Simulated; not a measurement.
**Molecular dynamics of CH4BFO**

The input (input.yaml):

```yaml
crystal:
  periodic: [false, false, false]
  atoms:
    - { symbol: B, position_ang: [0.034826, -0.094052, 0.026861] }
    - { symbol: O, position_ang: [-0.027911, 0.107376, 1.364533] }
    - { symbol: H, position_ang: [-0.926697, 8.7e-05, 1.706195] }
    - { symbol: C, position_ang: [1.374324, 0.013158, -0.767768] }
    - { symbol: H, position_ang: [1.607449, -0.95403, -1.24409] }
    - { symbol: H, position_ang: [1.274877, 0.739986, -1.590778] }
    - { symbol: H, position_ang: [2.222559, 0.305981, -0.13438] }
    - { symbol: F, position_ang: [-1.106926, -0.400007, -0.619273] }
basis:
  gaussian: { orbitals: def2-SVP }
hamiltonian:
  xc: r2scan
  dispersion: d4
md:
  timestep: 0.25
  n_steps: 150
  ensemble: nvt_langevin
  temperature: 300.0
  initial_velocities: maxwell_boltzmann
  seed: 62573
  friction: 0.001
```

Run as:

```bash
$ dft run input.yaml --threads 2 --pin off --max-ram 3072MiB --backend cpu --events-out ev --progress --plain --runs-dir out
```

It starts from a relaxed structure.

Output, in part (one step line in 2, the closing report, with atoms numbered from 0):

```
md step     0: t =     0.00 fs  T =   262.5 K  F+E_penalty+E_count = -6537.67824937 eV  E_kin = 0.271446 eV  (25 SCF iters)
md step     2: t =     0.50 fs  T =   252.5 K  F+E_penalty+E_count = -6537.67047684 eV  E_kin = 0.261082 eV  (30 SCF iters)
md step     4: t =     1.00 fs  T =   228.7 K  F+E_penalty+E_count = -6537.64968333 eV  E_kin = 0.236514 eV  (30 SCF iters)
md step     6: t =     1.50 fs  T =   202.7 K  F+E_penalty+E_count = -6537.62249004 eV  E_kin = 0.209562 eV  (30 SCF iters)
md step     8: t =     2.00 fs  T =   173.6 K  F+E_penalty+E_count = -6537.59745053 eV  E_kin = 0.179531 eV  (30 SCF iters)
md step    10: t =     2.50 fs  T =   164.0 K  F+E_penalty+E_count = -6537.58117228 eV  E_kin = 0.169631 eV  (30 SCF iters)
md step    12: t =     3.00 fs  T =   159.2 K  F+E_penalty+E_count = -6537.57581112 eV  E_kin = 0.164631 eV  (30 SCF iters)
md step    14: t =     3.50 fs  T =   162.2 K  F+E_penalty+E_count = -6537.57818180 eV  E_kin = 0.167709 eV  (30 SCF iters)
md step    16: t =     4.00 fs  T =   165.4 K  F+E_penalty+E_count = -6537.58219910 eV  E_kin = 0.171001 eV  (26 SCF iters)
md step    18: t =     4.50 fs  T =   164.0 K  F+E_penalty+E_count = -6537.58163645 eV  E_kin = 0.169573 eV  (29 SCF iters)
md step    20: t =     5.00 fs  T =   153.9 K  F+E_penalty+E_count = -6537.57279147 eV  E_kin = 0.159143 eV  (29 SCF iters)
md step    22: t =     5.50 fs  T =   140.7 K  F+E_penalty+E_count = -6537.55565706 eV  E_kin = 0.145449 eV  (29 SCF iters)
md step    24: t =     6.00 fs  T =   116.7 K  F+E_penalty+E_count = -6537.53312368 eV  E_kin = 0.120644 eV  (30 SCF iters)
md step    26: t =     6.50 fs  T =    94.6 K  F+E_penalty+E_count = -6537.51003753 eV  E_kin = 0.097815 eV  (30 SCF iters)
md step    28: t =     7.00 fs  T =    76.9 K  F+E_penalty+E_count = -6537.49149294 eV  E_kin = 0.079512 eV  (23 SCF iters)
md step    30: t =     7.50 fs  T =    67.7 K  F+E_penalty+E_count = -6537.47978905 eV  E_kin = 0.070026 eV  (23 SCF iters)
md step    32: t =     8.00 fs  T =    65.3 K  F+E_penalty+E_count = -6537.47642273 eV  E_kin = 0.067480 eV  (29 SCF iters)
md step    34: t =     8.50 fs  T =    72.8 K  F+E_penalty+E_count = -6537.48126280 eV  E_kin = 0.075278 eV  (31 SCF iters)
md step    36: t =     9.00 fs  T =    86.5 K  F+E_penalty+E_count = -6537.49253666 eV  E_kin = 0.089489 eV  (30 SCF iters)
md step    38: t =     9.50 fs  T =    98.9 K  F+E_penalty+E_count = -6537.50645960 eV  E_kin = 0.102317 eV  (30 SCF iters)
md step    40: t =    10.00 fs  T =   113.0 K  F+E_penalty+E_count = -6537.52020743 eV  E_kin = 0.116817 eV  (31 SCF iters)
md step    42: t =    10.50 fs  T =   125.9 K  F+E_penalty+E_count = -6537.53163286 eV  E_kin = 0.130149 eV  (30 SCF iters)
md step    44: t =    11.00 fs  T =   133.7 K  F+E_penalty+E_count = -6537.53856808 eV  E_kin = 0.138255 eV  (29 SCF iters)
md step    46: t =    11.50 fs  T =   133.3 K  F+E_penalty+E_count = -6537.53937691 eV  E_kin = 0.137855 eV  (30 SCF iters)
md step    48: t =    12.00 fs  T =   129.2 K  F+E_penalty+E_count = -6537.53471838 eV  E_kin = 0.133651 eV  (29 SCF iters)
md step    50: t =    12.50 fs  T =   120.3 K  F+E_penalty+E_count = -6537.52746065 eV  E_kin = 0.124403 eV  (29 SCF iters)
md step    52: t =    13.00 fs  T =   118.3 K  F+E_penalty+E_count = -6537.52228421 eV  E_kin = 0.122298 eV  (29 SCF iters)
md step    54: t =    13.50 fs  T =   118.1 K  F+E_penalty+E_count = -6537.52343924 eV  E_kin = 0.122167 eV  (29 SCF iters)
md step    56: t =    14.00 fs  T =   122.5 K  F+E_penalty+E_count = -6537.53152364 eV  E_kin = 0.126688 eV  (29 SCF iters)
md step    58: t =    14.50 fs  T =   135.6 K  F+E_penalty+E_count = -6537.54521627 eV  E_kin = 0.140172 eV  (30 SCF iters)
md step    60: t =    15.00 fs  T =   148.8 K  F+E_penalty+E_count = -6537.56166777 eV  E_kin = 0.153910 eV  (29 SCF iters)
md step    62: t =    15.50 fs  T =   157.7 K  F+E_penalty+E_count = -6537.57590134 eV  E_kin = 0.163081 eV  (30 SCF iters)
md step    64: t =    16.00 fs  T =   165.5 K  F+E_penalty+E_count = -6537.58459974 eV  E_kin = 0.171127 eV  (30 SCF iters)
md step    66: t =    16.50 fs  T =   165.5 K  F+E_penalty+E_count = -6537.58616999 eV  E_kin = 0.171112 eV  (30 SCF iters)
md step    68: t =    17.00 fs  T =   158.1 K  F+E_penalty+E_count = -6537.58104283 eV  E_kin = 0.163523 eV  (30 SCF iters)
md step    70: t =    17.50 fs  T =   149.6 K  F+E_penalty+E_count = -6537.57269056 eV  E_kin = 0.154716 eV  (30 SCF iters)
md step    72: t =    18.00 fs  T =   143.3 K  F+E_penalty+E_count = -6537.56444994 eV  E_kin = 0.148220 eV  (30 SCF iters)
md step    74: t =    18.50 fs  T =   135.6 K  F+E_penalty+E_count = -6537.55997738 eV  E_kin = 0.140262 eV  (30 SCF iters)
md step    76: t =    19.00 fs  T =   135.1 K  F+E_penalty+E_count = -6537.56128578 eV  E_kin = 0.139753 eV  (30 SCF iters)
md step    78: t =    19.50 fs  T =   146.2 K  F+E_penalty+E_count = -6537.56862587 eV  E_kin = 0.151220 eV  (29 SCF iters)
md step    80: t =    20.00 fs  T =   157.6 K  F+E_penalty+E_count = -6537.58001012 eV  E_kin = 0.162959 eV  (29 SCF iters)
md step    82: t =    20.50 fs  T =   171.0 K  F+E_penalty+E_count = -6537.59222720 eV  E_kin = 0.176798 eV  (30 SCF iters)
md step    84: t =    21.00 fs  T =   180.9 K  F+E_penalty+E_count = -6537.60029199 eV  E_kin = 0.187102 eV  (29 SCF iters)
md step    86: t =    21.50 fs  T =   178.5 K  F+E_penalty+E_count = -6537.60067828 eV  E_kin = 0.184575 eV  (30 SCF iters)
md step    88: t =    22.00 fs  T =   170.1 K  F+E_penalty+E_count = -6537.59282357 eV  E_kin = 0.175861 eV  (31 SCF iters)
md step    90: t =    22.50 fs  T =   161.8 K  F+E_penalty+E_count = -6537.57877832 eV  E_kin = 0.167341 eV  (30 SCF iters)
md step    92: t =    23.00 fs  T =   147.1 K  F+E_penalty+E_count = -6537.56263233 eV  E_kin = 0.152092 eV  (30 SCF iters)
md step    94: t =    23.50 fs  T =   129.9 K  F+E_penalty+E_count = -6537.54886191 eV  E_kin = 0.134359 eV  (30 SCF iters)
md step    96: t =    24.00 fs  T =   125.4 K  F+E_penalty+E_count = -6537.54129005 eV  E_kin = 0.129692 eV  (31 SCF iters)
md step    98: t =    24.50 fs  T =   123.8 K  F+E_penalty+E_count = -6537.54098733 eV  E_kin = 0.128057 eV  (31 SCF iters)
md step   100: t =    25.00 fs  T =   130.4 K  F+E_penalty+E_count = -6537.54603511 eV  E_kin = 0.134894 eV  (31 SCF iters)
md step   102: t =    25.50 fs  T =   137.2 K  F+E_penalty+E_count = -6537.55237037 eV  E_kin = 0.141831 eV  (32 SCF iters)
md step   104: t =    26.00 fs  T =   140.9 K  F+E_penalty+E_count = -6537.55620917 eV  E_kin = 0.145653 eV  (32 SCF iters)
md step   106: t =    26.50 fs  T =   143.5 K  F+E_penalty+E_count = -6537.55605443 eV  E_kin = 0.148389 eV  (26 SCF iters)
md step   108: t =    27.00 fs  T =   137.9 K  F+E_penalty+E_count = -6537.55110781 eV  E_kin = 0.142610 eV  (32 SCF iters)
md step   110: t =    27.50 fs  T =   130.8 K  F+E_penalty+E_count = -6537.54279279 eV  E_kin = 0.135206 eV  (32 SCF iters)
md step   112: t =    28.00 fs  T =   122.5 K  F+E_penalty+E_count = -6537.53434672 eV  E_kin = 0.126702 eV  (32 SCF iters)
md step   114: t =    28.50 fs  T =   116.6 K  F+E_penalty+E_count = -6537.52848819 eV  E_kin = 0.120593 eV  (31 SCF iters)
md step   116: t =    29.00 fs  T =   115.2 K  F+E_penalty+E_count = -6537.52619621 eV  E_kin = 0.119116 eV  (31 SCF iters)
md step   118: t =    29.50 fs  T =   119.2 K  F+E_penalty+E_count = -6537.52835535 eV  E_kin = 0.123268 eV  (31 SCF iters)
md step   120: t =    30.00 fs  T =   124.5 K  F+E_penalty+E_count = -6537.53437667 eV  E_kin = 0.128698 eV  (30 SCF iters)
md step   122: t =    30.50 fs  T =   131.0 K  F+E_penalty+E_count = -6537.54338094 eV  E_kin = 0.135506 eV  (30 SCF iters)
md step   124: t =    31.00 fs  T =   138.0 K  F+E_penalty+E_count = -6537.55429546 eV  E_kin = 0.142736 eV  (29 SCF iters)
md step   126: t =    31.50 fs  T =   148.4 K  F+E_penalty+E_count = -6537.56594291 eV  E_kin = 0.153473 eV  (29 SCF iters)
md step   128: t =    32.00 fs  T =   160.5 K  F+E_penalty+E_count = -6537.57663351 eV  E_kin = 0.165932 eV  (30 SCF iters)
md step   130: t =    32.50 fs  T =   162.2 K  F+E_penalty+E_count = -6537.58391958 eV  E_kin = 0.167769 eV  (29 SCF iters)
md step   132: t =    33.00 fs  T =   164.4 K  F+E_penalty+E_count = -6537.58609730 eV  E_kin = 0.170002 eV  (29 SCF iters)
md step   134: t =    33.50 fs  T =   159.9 K  F+E_penalty+E_count = -6537.58290535 eV  E_kin = 0.165397 eV  (30 SCF iters)
md step   136: t =    34.00 fs  T =   155.4 K  F+E_penalty+E_count = -6537.57619820 eV  E_kin = 0.160661 eV  (30 SCF iters)
md step   138: t =    34.50 fs  T =   152.5 K  F+E_penalty+E_count = -6537.56831749 eV  E_kin = 0.157707 eV  (30 SCF iters)
md step   140: t =    35.00 fs  T =   148.3 K  F+E_penalty+E_count = -6537.56129473 eV  E_kin = 0.153355 eV  (30 SCF iters)
md step   142: t =    35.50 fs  T =   140.8 K  F+E_penalty+E_count = -6537.55755650 eV  E_kin = 0.145647 eV  (27 SCF iters)
md step   144: t =    36.00 fs  T =   142.4 K  F+E_penalty+E_count = -6537.55791022 eV  E_kin = 0.147252 eV  (30 SCF iters)
md step   146: t =    36.50 fs  T =   140.1 K  F+E_penalty+E_count = -6537.56123315 eV  E_kin = 0.144919 eV  (30 SCF iters)
md step   148: t =    37.00 fs  T =   142.0 K  F+E_penalty+E_count = -6537.56503283 eV  E_kin = 0.146858 eV  (30 SCF iters)
md step   150: t =    37.50 fs  T =   141.4 K  F+E_penalty+E_count = -6537.56668593 eV  E_kin = 0.146171 eV  (26 SCF iters)
Total energy: -6537.56669420 eV, -240.2511446899 hartree
Atom 0 at     0.025347    -0.130154     0.028822 Å, force    -0.035104     0.394562     0.305253 eV/Å
Atom 1 at    -0.050453     0.202406     1.356649 Å, force     1.082875    -0.127376    -0.727434 eV/Å
Atom 2 at    -0.824379     0.001905     1.880953 Å, force    -0.582020    -0.108186    -0.221239 eV/Å
Atom 3 at     1.373014     0.045939    -0.804559 Å, force    -0.298162    -0.241485     1.359939 eV/Å
Atom 4 at     1.578612    -0.778239    -1.484998 Å, force    -0.030040    -0.342868    -0.228476 eV/Å
Atom 5 at     1.317781     0.943545    -1.398439 Å, force    -0.239220     0.716994    -0.616953 eV/Å
Atom 6 at     2.244059     0.201572    -0.147218 Å, force    -0.075567    -0.179515     0.035741 eV/Å
Atom 7 at    -1.101603    -0.525075    -0.595543 Å, force     0.177239    -0.112125     0.093170 eV/Å
Dipole moment:    -0.034611    -0.017542     0.158956 e Å
```

The run went to its last step. The mean temperature of the second half is 52 % below the set value. A run of 0.037 ps of so small a system gives no equilibrium averages.

The same pairs are bonded in the first frame and the last. Pairs count as bonded within 1.25 times the sum of covalent radii (0.12 Å more for H–H).

Last frame:

```xyz
8
Properties=species:S:1:pos:R:3
B 0.025 -0.130 0.029
O -0.051 0.202 1.357
H -0.824 0.002 1.881
C 1.373 0.046 -0.805
H 1.579 -0.778 -1.485
H 1.318 0.944 -1.398
H 2.244 0.202 -0.147
F -1.102 -0.525 -0.596
```

Time of the run: 76 s on 2 threads of AMD EPYC 9R45 96-Core Processor (Zen 5), on a shared host, peak memory 0.17 GiB.
